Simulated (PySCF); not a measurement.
B(H)(Cl)2(HNMe2) (C2H8BCl2N), SMILES CNC.ClBCl (of its parts, which are bonded in the computed structure), neutral, multiplicity 1.

Coordinates come from a PBE-D3(BJ)/def2-SVP optimisation. The structure was generated by enumeration; whether it is a known compound was not checked.

Calculation: PBE-D3(BJ)/def2-SVP in PySCF.

Frequencies are harmonic and unscaled.

```csv
mode,ν (cm⁻¹),IR (km/mol),moving atoms (share of kinetic energy)
1,94,0.1,"C 47 %, H 28 %, Cl 23 %"
2,187,0.5,"Cl 50 %, C 24 %, H 21 %"
3,211,4.0,"Cl 62 %, C 20 %, H 8 %"
4,229,0.5,H 90 %
5,248,2.0,"H 38 %, C 26 %, Cl 26 %"
6,262,1.4,"H 74 %, Cl 12 %, C 10 %"
7,332,6.2,"Cl 39 %, C 32 %, H 21 %"
8,420,2.8,"C 35 %, H 33 %, N 18 %"
9,478,5.9,"N 46 %, H 26 %, Cl 16 %, B 8 %"
10,647,14.7,"B 68 %, H 12 %, C 9 %"
11,695,56.2,"B 64 %, H 16 %, Cl 11 %"
12,730,113.8,"B 63 %, H 19 %, Cl 13 %"
13,896,53.0,"C 45 %, H 28 %, N 24 %"
14,989,41.5,"H 78 %, C 12 %"
15,997,37.2,H 90 %
16,1026,56.3,"H 83 %, C 9 %"
17,1031,19.9,"H 66 %, C 22 %, N 8 %"
18,1103,67.9,"H 72 %, B 11 %, N 9 %, C 8 %"
19,1141,25.3,"H 42 %, N 33 %, C 22 %"
20,1205,0.2,"H 52 %, C 24 %, N 24 %"
21,1252,22.4,"H 70 %, N 16 %, C 13 %"
22,1357,9.1,"H 85 %, C 12 %"
23,1364,2.4,"H 84 %, C 10 %"
24,1388,15.2,"H 83 %, C 16 %"
25,1410,13.4,H 94 %
26,1417,9.3,H 97 %
27,1424,3.1,H 97 %
28,1443,31.1,H 96 %
29,2495,148.2,"H 91 %, B 9 %"
30,2991,12.5,H 97 %
31,2994,30.3,H 97 %
32,3097,3.8,"H 90 %, C 10 %"
33,3102,1.9,"H 90 %, C 10 %"
34,3115,1.0,"H 90 %, C 10 %"
35,3119,0.4,"H 90 %, C 10 %"
36,3377,21.9,H 93 %
```
